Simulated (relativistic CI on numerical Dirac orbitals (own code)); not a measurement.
Sensitivity of the levels of Og96+ to α and to the nuclear radius

Computed by Dirac-Coulomb-Breit CI, KLI orbitals optimised for each configuration, derivatives by finite differences, unscaled Slater integrals, QED left out (own radial code, finite nucleus).

Configuration list (outside the closed core [Ne] 3s2): 3p6 3d4, 3p5 3d5, 3p4 3d6, 3p6 3d3 4p, 3p6 3d2 4s2, 3p6 3d2 4s 4p. Levels of other configurations are missing.

With x = (α/α₀)² − 1 an excitation energy changes as ω = ω₀ + qx; K = 2q/ω₀ is the relative enhancement. Terms are leading LS components, so labels can repeat. The field-shift factor is F = δν/δ⟨r²⟩ for the transition from the lowest level.

Lowest level 3p6 3d4 3P_0.

```
        Level  ω₀ (cm⁻¹)   q (cm⁻¹)  F (GHz/fm²)
 3p6 3d4 3P_1    5022030  5.416e+06         2270
 3p6 3d4 1G_4    5148555  5.345e+06         2270
 3p6 3d4 1D_2    5251816  5.396e+06         2280
 3p6 3d4 3F_3    5291402  5.393e+06         2290
3p5 3d5 3F°_4    9755213      6e+06         4170
3p5 3d5 3P°_2    9852416  6.026e+06         4170
3p5 3d5 3D°_3   10001049  6.037e+06         4190
 3p6 3d4 5D_2   10152190  1.084e+07         4550
 3p6 3d4 5D_0   10179704  1.086e+07         4560
 3p6 3d4 3H_4   10179933  1.079e+07         4550
 3p6 3d4 3H_5   10229434  1.075e+07         4540
 3p6 3d4 5D_3   10233703  1.082e+07         4550
 3p6 3d4 1I_6   10240667   1.07e+07         4540
```

At this charge energies of transitions that change n are usually good to better than 1 %, and those within a shell (Δn = 0) to a few per cent.

Which transition from the lowest level has the largest |K|?

3p6 3d4 3P_1 at 5022030 cm⁻¹, K = 2.16.
